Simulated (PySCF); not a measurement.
Fill in the blanks.

Species: [PtMe(CO)3]-, C₄H₃O₃Pt (charge -1 and singlet state).
SMILES: `[CH3][Pt-](<-[C-]#[O+])(<-[C-]#[O+])<-[C-]#[O+]`

| property | level | value |
| --- | --- | --- |
| rotational constants A, B, C | PBE0-D3(BJ)/def2-SVP | ? |
| HOMO energy | KT2/pcSseg-1 (def2-TZVP on Pt) | ? |
| LUMO energy | KT2/pcSseg-1 (def2-TZVP on Pt) | ? |
| 13C chemical shifts (computed TMS as zero) by class | GIAO KT2/pcSseg-1 (def2-TZVP on Pt) | 200.5 (3 C), -24.8 (1 C) ppm |
| 1H chemical shifts (computed TMS as zero) by class | GIAO KT2/pcSseg-1 (def2-TZVP on Pt) | -0.30 (3 H) ppm |

Gas-phase values; electronic properties from PySCF, density fitting. Isolated species at its PBE0-D3(BJ)/def2-SVP geometry, gas phase. Atoms past krypton carry effective core potentials; spin–orbit coupling is left out. The geometry's basis has no diffuse functions, a weakness for an anion. Atoms bound to Pt lack the heavy atom's spin–orbit term in their shielding, so their NMR values are less reliable. No diffuse functions stand in pcSseg-1 (def2-TZVP on Pt), which bears on an anion's orbital energies.

Q: What is the HOMO energy?

A: -0.16 eV.

Q: What is the LUMO energy?

A: 2.88 eV.

Q: What are the rotational constants A, B, C?

A: 1.332, 1.302, 0.878 GHz.

With B = h/(8π²I), that is 505.379 GHz u Å² over I, the principal moments of inertia are 379.5, 388.2 and 575.8 u Å² (most abundant isotopes); the inertial defect Ic − Ia − Ib is -191.9 u Å² (zero for a rigid planar frame, negative otherwise). The rotational constants are those of a nearly oblate symmetric top.

For the geometry optimisation (PBE0-D3(BJ)/def2-SVP), time: 2.1 min; peak memory 0.53 GiB. Hardware: one thread, AMD EPYC 7R43 (x86_64), shared host with 256 logical CPUs at a one-minute load of 123.
